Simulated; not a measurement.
An input meant for dimethylphenylsulfonium dicyanamide (C₁₀H₁₁N₃S) (charge 0, singlet).

```yaml
crystal:
  periodic: [false, false, false]
  atoms:
    - {symbol: C, position_ang: [2.024662, 1.183243, 0.278418]}
    - {symbol: S, position_ang: [1.222606, -0.198572, -0.591330]}
    - {symbol: C, position_ang: [1.383194, 0.415371, -2.320596]}
    - {symbol: C, position_ang: [-0.533356, 0.036001, -0.312270]}
    - {symbol: C, position_ang: [-1.290737, -1.133341, -0.132646]}
    - {symbol: C, position_ang: [-2.668354, -1.011130, 0.104230]}
    - {symbol: C, position_ang: [-3.268717, 0.254674, 0.154546]}
    - {symbol: C, position_ang: [-2.495371, 1.415241, -0.028339]}
    - {symbol: C, position_ang: [-1.118494, 1.314742, -0.262265]}
    - {symbol: H, position_ang: [1.614697, 1.158189, 1.304033]}
    - {symbol: H, position_ang: [3.099767, 0.922950, 0.312757]}
    - {symbol: H, position_ang: [1.832808, 2.137930, -0.243262]}
    - {symbol: H, position_ang: [2.464801, 0.431119, -2.556152]}
    - {symbol: H, position_ang: [0.870701, -0.320663, -2.967057]}
    - {symbol: H, position_ang: [0.932456, 1.418570, -2.438061]}
    - {symbol: H, position_ang: [-0.818679, -2.125031, -0.128971]}
    - {symbol: H, position_ang: [-3.260789, -1.920951, 0.277846]}
    - {symbol: H, position_ang: [-4.347908, 0.343348, 0.349627]}
    - {symbol: H, position_ang: [-2.965809, 2.408810, 0.020029]}
    - {symbol: H, position_ang: [-0.517232, 2.226589, -0.391781]}
    - {symbol: N, position_ang: [3.810183, -1.368243, 1.427525]}
    - {symbol: C, position_ang: [2.658648, -1.405530, 1.716457]}
    - {symbol: N, position_ang: [1.370153, -1.205936, 1.917014]}
    - {symbol: C, position_ang: [0.465868, -2.130389, 2.169224]}
    - {symbol: N, position_ang: [-0.465118, -2.847009, 2.341005]}
basis:
  gaussian: {orbitals: 6-31G}
total_charge: -2
hamiltonian: {xc: {name: SPW92}}
scf: {omitted_lower_state_checks: [starts]}
```

```sh
$ dft run in.yaml --threads 4 --pin off --events-out ev --progress --plain --max-ram 6963MiB
```

It prints (some lines left out):

```
Functional definition: SPW92
2158 factors; integrals over basis functions are off by at most 2.4e-4 eV
mean field evaluation 1: about -25638.4318 eV, gradient 1.1e2 eV
mean field evaluation 2: about -25171.5121 eV, gradient 3.7e2 eV
mean field evaluation 4: about -25647.4842 eV, gradient 8.1e1 eV
mean field evaluation 8: about -25669.7113 eV, gradient 7.4e0 eV
mean field evaluation 16: about -25669.8369 eV, gradient 2.4e-2 eV
mean field -25669.83688519 eV, -943.3491058902 hartree, gradient 2.1e-5 eV, S^2 0.000000; 0 other end points of the search recorded, 0 dependent functions left out
reference -25669.83692511 eV, -943.3491073572 hartree; 55, 55 occupied and 97, 97 virtual orbitals, 2158 factors
Total energy: -25669.83692511 eV, -943.3491073572 hartree
Checks for a lower state left out: starts
```

In this input the charge is far from what the species holds (-2 typed, 0 meant). The calculation finished and met its thresholds. The result belongs to that input, not to the species as meant.

A multiply charged anion in the gas phase is held together partly by the finite basis. The highest occupied level of an anion often lies above zero with these methods, and sets without diffuse functions describe the outer electron poorly.

Time and hardware: the run behind this (25 atoms in its input) took 2.5 s of wall time on 4 threads of Arm Neoverse V2. The host was shared, so the time is rough. The program was a development build.
